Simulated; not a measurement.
A run for the program: U-B3LYP/cc-pVTZ on CH7BO (SMILES BC.O), a point of a bond scan (R = 2.767 Å).

Input:
```yaml
crystal:
  periodic: [false, false, false]
  atoms:
    - {symbol: B, position_ang: [0.67230456, -0.24457985, -0.23167680]}
    - {symbol: H, position_ang: [2.15727196, -1.93455740, 1.37842541]}
    - {symbol: H, position_ang: [1.32603407, 0.52453290, -0.89494853]}
    - {symbol: C, position_ang: [-0.64248602, -0.83071409, -0.90081973]}
    - {symbol: H, position_ang: [-1.27088099, -0.07313833, -1.38419895]}
    - {symbol: H, position_ang: [-1.26912320, -1.39563636, -0.20494978]}
    - {symbol: H, position_ang: [-0.34904936, -1.52575781, -1.69518252]}
    - {symbol: O, position_ang: [0.04800893, 0.85380800, 1.02715023]}
    - {symbol: H, position_ang: [-0.45284351, 1.56013533, 0.59703885]}
    - {symbol: H, position_ang: [0.80724234, 1.26593675, 1.45997373]}
basis:
  gaussian:
    orbitals: cc-pVTZ
hamiltonian:
  xc: {name: B3LYP}
magnetization: {spin_polarized: true, initial_magnetization: 0}
```

It printed:

```
WARN dft: RAYON_NUM_THREADS=1 ignored (pool sized by the plan → 1); use --threads N
Functional definition: B3LYP
integrals: 0.07 GiB planned
963 factors; their error is unknown
mean field: 0.91 GiB planned
mean field evaluation 1: about -3863.8472 eV, gradient 4.6e1 eV
mean field evaluation 2: about -3856.3969 eV, gradient 6.0e1 eV
mean field evaluation 4: about -3871.6395 eV, gradient 6.6e0 eV
mean field evaluation 8: about -3872.1066 eV, gradient 1.2e-1 eV
mean field evaluation 16: about -3872.0905 eV, gradient 6.1e-5 eV
mean field -3872.23320085 eV, -142.3019454375 hartree, gradient 2.2e-5 eV, S^2 0.450854; 2 other end points of the search recorded, 0 dependent functions left out
reference -3872.23347449 eV, -142.3019554932 hartree; 13, 13 occupied and 175, 175 virtual orbitals, 963 factors
Total energy: -3872.23347449 eV, -142.3019554932 hartree
```

The calculation finished and met its thresholds. Its determinant has ⟨S²⟩ = 0.45, a mixture of spin states.

Cost: roughly 12 core-seconds.
